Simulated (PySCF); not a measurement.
1-ethenyl-1-fluorocyclopropane (C5H7F), SMILES FC1(C=C)CC1. Atoms are numbered in the order given.

```xyz
13

C      0.1622    -2.2328     0.0000
C      0.7001    -1.0129     0.0000
C     -0.0814     0.2360     0.0000
F     -1.4282     0.0312     0.0000
C      0.3862     1.4451     0.7515
C      0.3862     1.4451    -0.7515
H     -0.9221    -2.3663     0.0000
H      0.7894    -3.1266     0.0000
H      1.7874    -0.8802     0.0000
H     -0.3972     2.0172     1.2544
H      1.3365     1.3875     1.2885
H      1.3365     1.3875    -1.2885
H     -0.3972     2.0172    -1.2544
```

Geometry: PBE0-D3(BJ)/def2-SVP. Other conformers were not sampled.

All values below come from PBE/def2-TZVP in PySCF.

ESP charges are fitted to the potential on shells at 1.4 to 2.0 van der Waals radii. Atomic charges (e):

| atom | IAO | Mulliken | meta-Löwdin | ESP fit | Löwdin |
|---|---|---|---|---|---|
| C1 | -0.33 | -0.27 | -0.28 | -0.46 | -0.21 |
| C2 | -0.16 | -0.20 | -0.13 | -0.30 | -0.17 |
| C3 | 0.30 | 0.36 | 0.30 | 0.45 | -0.37 |
| F4 | -0.30 | -0.19 | -0.29 | -0.22 | 0.19 |
| C5 | -0.31 | -0.27 | -0.26 | -0.34 | -0.20 |
| C6 | -0.31 | -0.27 | -0.26 | -0.34 | -0.20 |
| H7 | 0.16 | 0.13 | 0.13 | 0.21 | 0.13 |
| H8 | 0.15 | 0.12 | 0.13 | 0.20 | 0.13 |
| H9 | 0.15 | 0.11 | 0.12 | 0.20 | 0.15 |
| H10 | 0.17 | 0.12 | 0.14 | 0.15 | 0.14 |
| H11 | 0.16 | 0.12 | 0.13 | 0.14 | 0.14 |
| H12 | 0.16 | 0.12 | 0.13 | 0.14 | 0.14 |
| H13 | 0.17 | 0.12 | 0.14 | 0.15 | 0.14 |

Computed Mayer and Wiberg (Löwdin basis) orders of the bonds:
```
bond    Mayer  Wiberg
------  -----  ------
C1–C2    1.96    2.15
C2–C3    1.01    1.20
C3–F4    1.12    1.64
C3–C5    0.90    1.18
C3–C6    0.90    1.18
C5–C6    1.00    1.28
C1–H7    0.94    0.88
C1–H8    0.95    0.89
C2–H9    0.92    0.81
C5–H10   0.95    0.86
C5–H11   0.94    0.86
C6–H12   0.94    0.86
C6–H13   0.95    0.86
```
